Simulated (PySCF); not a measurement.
C₂H₄NO, charge -1, singlet, at the geometry optimised at the base level (a state made from the parent by changing its charge) (in this run its highest filled SCF level lies above zero, so its values depend strongly on the basis, on diffuse functions most of all). Base run: HF/STO-3G, frequencies in PySCF.

Here is a job for PySCF.
```python
from pyscf import gto, scf
from pyscf.hessian import thermo

mol = gto.M(
    atom='''
C    -1.341499   -0.368049    0.139473
C     0.169399    0.078808   -0.024510
N     1.016406   -0.952919    0.157118
O     0.388550    1.291351   -0.293156
H    -1.906948   -0.178071   -0.770503
H    -1.414592   -1.426257    0.368557
H    -1.829300    0.186525    0.938459
H     1.960198   -0.507126    0.019129
''',
    basis='sto-3g',
    charge=-1,
    spin=0,
    verbose=3,
)

mf = scf.RHF(mol)
mf.kernel()
hess = mf.Hessian().kernel()
freq = thermo.harmonic_analysis(mf.mol, hess)
thermo.dump_normal_mode(mf.mol, freq)
th = thermo.thermo(mf, freq['freq_au'], 298.15, 101325)
thermo.dump_thermo(mf.mol, th)
```

The base run was repeated with changes; each row names its change, and settings that it needs were set with it.

```json
[
 {"change": "base", "lowest frequency (cm⁻¹, imaginary negative)": "51", "highest frequency (cm⁻¹)": "3729", "ZPE (kcal/mol)": "44.16", "G - E (kcal/mol)": "26.98", "S (cal/mol/K)": "68.9", "symmetry number": "1"},
 {"change": "temperature (K) = 1500", "lowest frequency (cm⁻¹, imaginary negative)": "51", "highest frequency (cm⁻¹)": "3729", "ZPE (kcal/mol)": "44.16", "G - E (kcal/mol)": "-83.05", "S (cal/mol/K)": "109.4", "symmetry number": "1"},
 {"change": "basis, same geometry = cc-pVDZ", "lowest frequency (cm⁻¹, imaginary negative)": "-250", "highest frequency (cm⁻¹)": "3303", "ZPE (kcal/mol)": "39.61", "G - E (kcal/mol)": "23.33", "S (cal/mol/K)": "64.1", "symmetry number": "1"},
 {"change": "rotations projected out = off", "lowest frequency (cm⁻¹, imaginary negative)": "1", "highest frequency (cm⁻¹)": "3729", "ZPE (kcal/mol)": "44.16", "G - E (kcal/mol)": "16.44", "S (cal/mol/K)": "110.2", "symmetry number": "1"},
 {"change": "geometry = optimised, then displaced by 0.05 Å", "lowest frequency (cm⁻¹, imaginary negative)": "-502", "highest frequency (cm⁻¹)": "4399", "ZPE (kcal/mol)": "42.93", "G - E (kcal/mol)": "26.46", "S (cal/mol/K)": "65.3", "symmetry number": "1"},
 {"change": "geometry = the start, not optimised at this level", "lowest frequency (cm⁻¹, imaginary negative)": "245", "highest frequency (cm⁻¹)": "3931", "ZPE (kcal/mol)": "44.73", "G - E (kcal/mol)": "28.26", "S (cal/mol/K)": "65.9", "symmetry number": "1"},
 {"change": "temperature (K) = 100", "lowest frequency (cm⁻¹, imaginary negative)": "51", "highest frequency (cm⁻¹)": "3729", "ZPE (kcal/mol)": "44.16", "G - E (kcal/mol)": "39.49", "S (cal/mol/K)": "56.0", "symmetry number": "1"},
 {"change": "isotope = D at atom 5", "lowest frequency (cm⁻¹, imaginary negative)": "45", "highest frequency (cm⁻¹)": "3723", "ZPE (kcal/mol)": "41.85", "G - E (kcal/mol)": "-", "S (cal/mol/K)": "-", "symmetry number": "-"},
 {"change": "pressure (Pa) = 1000000", "lowest frequency (cm⁻¹, imaginary negative)": "51", "highest frequency (cm⁻¹)": "3729", "ZPE (kcal/mol)": "44.16", "G - E (kcal/mol)": "28.34", "S (cal/mol/K)": "64.3", "symmetry number": "1"}
]
```

Harmonic values, unscaled, for an ideal gas; the base geometry was optimised at the base level, and rows that don't name a geometry use it.
